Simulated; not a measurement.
`N[SiH](O)CCl` + H₂O → `O[SiH](O)CCl` + NH₃  (formal hydrolysis of the Si–N bond)

Program: an electronic-structure code. Geometries: PBE0-D4/def2-TZVP. ΔE: electronic, gas phase. CCSD(T)/CBS adds triple-zeta CCSD(T) − MP2 to the extrapolated MP2 energy (def2 sets, frozen cores). This one scheme is used for every species. DFT in def2-TZVPP. B3LYP here is the variant with VWN-RPA as its local correlation; programs differ in this. One conformer a species, not always the lowest.

`N[SiH](O)CCl`:

```xyz
11

N     0.072   -1.369   -0.924
Si    0.682   -0.138    0.086
O     1.386    1.165   -0.631
C    -0.784    0.457    1.106
Cl   -1.991    1.172   -0.018
H    -0.827   -1.259   -1.366
H     0.687   -1.940   -1.479
H     1.754   -0.698    0.939
H     0.816    1.717   -1.171
H    -0.509    1.240    1.813
H    -1.285   -0.347    1.645
```

H₂O:

```xyz
3

O    -0.023   -0.137    0.363
H    -0.678   -0.217   -0.333
H     0.701    0.354   -0.031
```

`O[SiH](O)CCl`:

Cartesian coordinates in Å:
```
O 1.745 -0.057 0.244
Si 0.339 0.436 -0.438
O 0.310 -0.113 -1.977
C -1.092 -0.256 0.565
Cl -0.864 0.281 2.262
H 1.791 -0.021 1.202
H 0.204 1.908 -0.503
H 0.747 -0.946 -2.160
H -1.118 -1.346 0.570
H -2.062 0.115 0.234
```

NH₃:

Z-matrix (Å, degrees):
```
N
H 1 1.013
H 1 1.013 2 107.1
H 1 1.013 2 107.1 3 -114.5
```

```
             level  ΔE (kJ/mol)  difference from CCSD(T)/CBS
            PBE-D4        -38.6                          1.9
         r2SCAN-D4        -44.5                         -4.0
           PBE0-D4        -39.1                          1.4
          B3LYP-D4        -42.1                         -1.6
           ωB97X-V        -42.5                         -2.0
           ωB97M-V        -41.9                         -1.4
            B2PLYP        -45.4                         -4.9
               PBE        -41.3                         -0.8
            r2SCAN        -45.2                         -4.7
              PBE0        -41.6                         -1.1
             B3LYP        -46.5                         -6.0
     HF/def2-TZVPP        -51.5                        -11.0
    MP2/def2-TZVPP        -41.5                         -1.0
SCS-MP2/def2-TZVPP        -43.9                         -3.4
   CCSD/def2-TZVPP        -43.7                         -3.2
CCSD(T)/def2-TZVPP        -42.7                         -2.2
     HF/def2-QZVPP        -51.7                        -11.2
    MP2/def2-QZVPP        -40.3                          0.2
SCS-MP2/def2-QZVPP        -42.8                         -2.3
      HF/CBS(def2)        -51.8                        -11.3
     MP2/CBS(def2)        -39.3                          1.2
    CCSD/CBS(def2)        -41.5                         -1.0
       CCSD(T)/CBS        -40.5                            0
```

Largest T1 diagnostic among the species: 0.011.

The D4 term adds +4.4 kJ/mol with B3LYP and +2.4 kJ/mol with PBE0; it sums over pairs of atoms, weighted by their polarisabilities, and B3LYP, whose exchange is more repulsive, gets the larger term. In def2-TZVPP, CCSD(T) changes the Hartree–Fock value by +8.8 kJ/mol (the triples alone add +1.0 kJ/mol) and MP2 changes it by +10.0 kJ/mol.

CCSD(T)/CBS has its own doubt, a few kJ/mol and more with outer-core shells, so smaller differences from it don't rank the levels.

Wall-clock times of runs on species here (3 to 11 atoms): B97M-V/def2-TZVPP single point (2 runs), 0.55 to 1.2 s each on 2 threads; PBE-D4/def2-TZVPP single point (4 runs), 0.25 to 3 s each on 2 to 4 threads; r2SCAN-D4/def2-TZVPP single point (4 runs), 0.45 to 6 s each on 2 to 4 threads; wB97M-V/def2-TZVPP single point (4 runs), 0.55 to 14 s each on 2 to 4 threads; PBE0-D4/def2-TZVP relaxation (4 runs), 0.8 to 40 s each on 2 to 4 threads; CCSD(T)/def2-TZVPP single point (4 runs), 0.3 s to 3.4 min each on 2 to 4 threads. They ran on AMD EPYC 7R13 or Arm Neoverse V1 (where recorded). Some hosts were shared, and the program was a development build.
